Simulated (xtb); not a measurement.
xtb input:

```bash
xtb mol.xyz --gfn 2 --ohess tight --chrg 0 --uhf 0
```
mol.xyz:
```
3

Ca     0.00192278     0.01685998     0.01275229
Cl     1.69850377     0.41352848    -1.61098772
Cl    -1.63669021    -0.40721725     1.62067848
```

### Question
Predict the final energy.

### Answer
-9.65817 Eh (GFN2-xTB).
